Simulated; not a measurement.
CH$_{4}$FGaS, SMILES `[CH3][Ga]([F])[SH]`. The species carries charge 0 and has multiplicity 1. The geometry is a stationary point of PBE0-D4/def2-TZVP. It is one conformer, not always the lowest.

```xyz
8

C     0.677    0.826    0.594
Ga   -0.003   -0.812   -0.209
F     0.954   -2.279   -0.042
S    -1.834   -1.205   -1.346
H     0.813    0.673    1.666
H    -0.003    1.663    0.434
H     1.649    1.064    0.160
H    -2.253    0.069   -1.258
```

Q: What is the dipole moment at ωB97M-V/def2-TZVPP? (Estimate.)

A: the program gave: 3.34 D, with components (-0.40, 3.26, 0.61) D in this frame, pointing from negative to positive charge.

Q: And with PBE, r2SCAN, B3LYP? (An estimate is asked.)

A: the program gave: PBE 3.27 D, r2SCAN 3.37 D, B3LYP 3.37 D.

Q: Give the Mulliken charges with ωB97M-V, PBE, r2SCAN in def2-TZVPP. (Estimate.)

A: the program gave:
```csv
atom,ωB97M-V,PBE,r2SCAN
C1,-0.47,-0.37,-0.31
Ga2,0.61,0.51,0.60
F3,-0.39,-0.35,-0.39
S4,-0.24,-0.24,-0.25
H5,0.13,0.11,0.08
H6,0.12,0.11,0.08
H7,0.13,0.11,0.08
H8,0.11,0.11,0.10
```

B3LYP here is the variant with VWN-RPA as its local correlation; programs differ in this.

Wall times of runs on this molecule (8 atoms): PBE0-D4/def2-TZVPP single point, 2.4 s; B97M-V/def2-TZVPP single point, 8 s; PBE0-D4/def2-TZVP relaxation, 90 s; PBE0-D4/def2-TZVP vibrational analysis, 93 s. They ran on 4 threads of Arm Neoverse V1 (where recorded). Some hosts were shared, so the times are rough. The program was a development build.
